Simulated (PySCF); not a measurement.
H4FGaO, singlet, geometry from GFN2-xTB (such geometries of metal compounds can be far from the true shape).

PySCF was given this input:
```python
from pyscf import gto, scf

mol = gto.Mole()
mol.atom = '''
    Ga    0.33696365   -0.41230765   -0.02860014
    H     0.70476734   -1.00478347    1.33603898
    H     1.20907143   -0.41056356   -1.28874778
    F    -1.39577202   -0.37236110   -0.35246974
    O     0.07755615    1.66107774    0.39094884
    H    -0.87225431    1.75228917    0.22910954
    H     0.45404149    2.50722288    0.65484052
'''
mol.basis = 'sto-3g'
mol.verbose = 4
mol.max_memory = 1800
mol.build()

mf = scf.RHF(mol)
mf = mf.density_fit(auxbasis='def2-universal-jkfit')
mf.kernel()
```

Problem. What does this run give for the dipole moment, Mulliken (on the basis functions themselves) charges in atom order, HOMO-LUMO gap, number of basis functions?

Solution. 
```
Property                                                                                                                        Result
------------------------------------------------------------------  ------------------------------------------------------------------
dipole moment                                                                                                                   4.70 D
Mulliken (on the basis functions themselves) charges in atom order  Ga1 0.47, H2 -0.15, H3 -0.15, F4 -0.35, O5 -0.36, H6 0.27, H7 0.27
HOMO-LUMO gap                                                                                                                 14.56 eV
number of basis functions                                                                                                           32
```
